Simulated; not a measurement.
Consider the ligand exchange at the Si–N bond: `C=C[SiH](Cl)N[SiH2]Cl` + `F[Si](F)(S)Cl` → `F[Si](F)(Cl)S[SiH2]Cl` + `C=C[SiH](N)Cl`.

Computed with an electronic-structure code on PBE0-D4/def2-TZVP structures; ΔE is electronic, products minus reactants. CBS: MP2 limit from def2 TZ/QZ plus the TZ coupled-cluster correction, frozen cores. One conformer a species, not always the lowest.

```
                species  CCSD(T)/CBS(def2) energy (Eh)
`C=C[SiH](Cl)N[SiH2]Cl`                    -1632.88887
        `F[Si](F)(S)Cl`                    -1347.04322
`F[Si](F)(Cl)S[SiH2]Cl`                    -2096.58179
        `C=C[SiH](N)Cl`                     -883.34911
```

Question: Work out ΔE.

Answer: ΔE = (-2096.58179) + (-883.34911) − (-1632.88887) − (-1347.04322) = 0.00119 Eh = +0.03 eV.

Largest T1 diagnostic among the species: 0.011.

The D4 term adds −0.03 eV with B3LYP and −0.01 eV with PBE0; it sums over pairs of atoms, weighted by their polarisabilities, and B3LYP, whose exchange is more repulsive, gets the larger term. In def2-TZVPP, CCSD(T) changes the Hartree–Fock value by −0.07 eV (the triples alone add −0.02 eV) and MP2 changes it by −0.11 eV.

B3LYP here is the variant with VWN-RPA as its local correlation; programs differ in this.

Wall times of runs on species here (6 to 14 atoms): PBE0-D4/def2-TZVPP single point (4 runs), 2.9 to 8 s each on 2 to 4 threads, plus one NVIDIA H100 GPU for 2 of the runs; PBE0-D4/def2-TZVP vibrational analysis (2 runs), 86 s to 2.9 min each on 2 to 4 threads. The processor was AMD EPYC 7R13 (where recorded). Some hosts and some GPUs were shared with other jobs. The program was a development build.
